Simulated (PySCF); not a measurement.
## Correlation energy of Pu⁺ (plutonium, charge +1)

[Rn] 5f6 6d1, one real determinant (an excited configuration). Computed with PySCF 2.14 in cc-pVDZ-X2C, with scalar relativity by spin-free X2C-1e. Frozen: [Xe] 4f14 5d10; 15 electrons correlated.

```
  level  correlation energy (mhartree)
   CCSD                        -397.96
    (T)                         -13.47
CCSD(T)                        -411.43
```

Diagnostics: T1 = 0.0087, D1 = 0.0212, largest double amplitude 0.038.

The real determinant used has ⟨L²⟩ near 18 against 30 for a pure H term, so it mixes terms. Spin-orbit coupling, absent here, splits the open shell strongly.

Cost of the coupled-cluster step: of the order of 30 core-seconds, for 15 correlated electrons.

Iterations:

```
CC2 = 0
CCSD nocc = (np.int64(11), np.int64(4)), nmo = (61, 61)
frozen orbitals [[0, 1, 2, 3, 4, 5, 6, 7, 8, 9, 10, 11, 12, 13, 14, 15, 16, 17, 18, 19, 20, 21, 22, 23, 24, 25, 26, 27, 28, 29, 30, 31, 32, 33, 34, 35, 36, 37, 38], [0, 1, 2, 3, 4, 5, 6, 7, 8, 9, 10, 11, 12, 13, 14, 15, 16, 17, 18, 19, 20, 21, 22, 23, 24, 25, 26, 27, 28, 29, 30, 31, 32, 33, 34, 35, 36, 37, 38]]
max_cycle = 100
direct = 0
conv_tol = 1e-08
conv_tol_normt = 1e-06
diis_space = 8
diis_start_cycle = 0
Init t2, MP2 energy = -0.40978648155334
Init E_corr(UCCSD) = -0.409786481595982
cycle = 1  E_corr(UCCSD) = -0.385532013939411  dE = 0.0242544677  norm(t1,t2) = 0.0693033
cycle = 2  E_corr(UCCSD) = -0.396659016023528  dE = -0.0111270021  norm(t1,t2) = 0.0221756
cycle = 3  E_corr(UCCSD) = -0.396652939213628  dE = 6.0768099e-06  norm(t1,t2) = 0.0108125
cycle = 4  E_corr(UCCSD) = -0.39782557908876  dE = -0.00117263988  norm(t1,t2) = 0.0061452
cycle = 5  E_corr(UCCSD) = -0.39798098084681  dE = -0.000155401758  norm(t1,t2) = 0.00347404
cycle = 6  E_corr(UCCSD) = -0.397832902000033  dE = 0.000148078847  norm(t1,t2) = 0.00240591
cycle = 7  E_corr(UCCSD) = -0.397877541284769  dE = -4.46392847e-05  norm(t1,t2) = 0.00149989
cycle = 8  E_corr(UCCSD) = -0.397981207391001  dE = -0.000103666106  norm(t1,t2) = 0.000790352
cycle = 9  E_corr(UCCSD) = -0.397951550761717  dE = 2.96566293e-05  norm(t1,t2) = 0.00044838
cycle = 10  E_corr(UCCSD) = -0.397952329544185  dE = -7.78782468e-07  norm(t1,t2) = 0.000208917
cycle = 11  E_corr(UCCSD) = -0.397959062537666  dE = -6.73299348e-06  norm(t1,t2) = 0.000117246
cycle = 12  E_corr(UCCSD) = -0.397957062468113  dE = 2.00006955e-06  norm(t1,t2) = 6.26307e-05
cycle = 13  E_corr(UCCSD) = -0.397957445453042  dE = -3.82984928e-07  norm(t1,t2) = 4.65348e-05
cycle = 14  E_corr(UCCSD) = -0.397956775507972  dE = 6.6994507e-07  norm(t1,t2) = 3.2882e-05
cycle = 15  E_corr(UCCSD) = -0.39795667499446  dE = 1.00513512e-07  norm(t1,t2) = 1.89482e-05
cycle = 16  E_corr(UCCSD) = -0.397957047849493  dE = -3.72855033e-07  norm(t1,t2) = 8.17224e-06
cycle = 17  E_corr(UCCSD) = -0.3979569863841  dE = 6.14653934e-08  norm(t1,t2) = 3.53197e-06
cycle = 18  E_corr(UCCSD) = -0.397956996999294  dE = -1.0615194e-08  norm(t1,t2) = 2.17805e-06
cycle = 19  E_corr(UCCSD) = -0.397957011789709  dE = -1.47904151e-08  norm(t1,t2) = 1.09915e-06
cycle = 20  E_corr(UCCSD) = -0.397956998443948  dE = 1.33457604e-08  norm(t1,t2) = 6.40789e-07
cycle = 21  E_corr(UCCSD) = -0.397957012804315  dE = -1.43603664e-08  norm(t1,t2) = 3.88416e-07
cycle = 22  E_corr(UCCSD) = -0.397957019317187  dE = -6.51287207e-09  norm(t1,t2) = 2.28405e-07
UCCSD converged
E(UCCSD) = -29566.3604698753  E_corr = -0.3979570193171868
UCCSD(T) correction = -0.0134743504047493
```

The reference is one real determinant that mixes LS terms of this configuration.
